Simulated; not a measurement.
The gradient vanishes at this geometry of CHBO (point group Cs).

```xyz
4

C     -1.1021    -0.6384     0.0509
B      0.3499    -0.1350    -0.0021
O     -0.7609     0.6896    -0.0120
H      1.5131     0.0837    -0.0370
```
Charge 0, spin multiplicity 1.

### Question
Minimum or saddle, according to PBE-D3(BJ)/def2-TZVP, restricted as run?

### Answer
Minimum. Vibrational wavenumbers (cm⁻¹): 697, 751, 939, 1058, 1330, 2735. The finite-difference Hessian keeps the D3 coordination weights fixed. Another start of this set ends 21.55 kJ/mol lower at this level (bonds 1 B–C, 1 B–O, 1 C–H; Cs).
